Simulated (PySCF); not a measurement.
# Shieldings and the share of exact exchange

Molecule: SMILES C#[N+][B@H-](Br)C#N, C2H2BBrN2.

Atom-mapped SMILES (the numbers label the heavy atoms): `[CH:1]#[N+:2][B@H-:3]([Br:4])[C:5]#[N:6]`. Each H is labelled by its parent atom.

GIAO shieldings (ppm, equivalent atoms averaged) in PySCF on the PBE0-D3(BJ)/def2-SVP geometry, basis pcSseg-2, gas phase, non-relativistic:

| functional | exact exchange (%) | σ(N2) | σ(B3) | σ(Br4) |
| --- | --- | --- | --- | --- |
| BLYP | 0 | 22.0 | 114.0 | 2413.8 |
| BP86 | 0 | 27.3 | 116.9 | 2453.9 |
| PBE | 0 | 26.0 | 117.0 | 2450.3 |
| B3LYP | 20 | 26.6 | 117.4 | 2514.8 |
| PBE0 | 25 | 31.7 | 121.0 | 2565.3 |
| BHandHLYP | 50 | 33.3 | 122.2 | 2613.8 |
| HF | 100 | 46.7 | 130.3 | 2725.2 |

Problem. Fit each shielding as a line in the percentage of exact exchange.

Solution. σ(N2) = 24.6 + 0.21 x (rms 2.0 ppm); σ(B3) = 115.9 + 0.14 x (rms 1.2 ppm); σ(Br4) = 2452.9 + 2.91 x (rms 23.0 ppm). The functionals also differ in their semilocal parts, which the line can't hold; Hartree–Fock has no correlation at all.

Problem. What does the line predict for mPW1PW91 (25 %), and what does the run give?

Solution. σ(N2): 29.9 predicted, 31.3 computed; σ(B3): 119.4 predicted, 120.6 computed; σ(Br4): 2525.7 predicted, 2563.9 computed ppm.

Cost: 8 timed runs behind this (inputs of 8 atoms) took 22 to 40 s of wall time each (median 30 s), on one thread of Arm Neoverse V2. For example: HF/pcSseg-2 NMR shielding, 22 s; mPW1PW91/pcSseg-2 NMR shielding, 27 s; PBE/pcSseg-2 NMR shielding, 40 s; BLYP/pcSseg-2 NMR shielding, 40 s. The times give a sense of scale, and aren't a controlled comparison. The hosts were shared with other jobs.
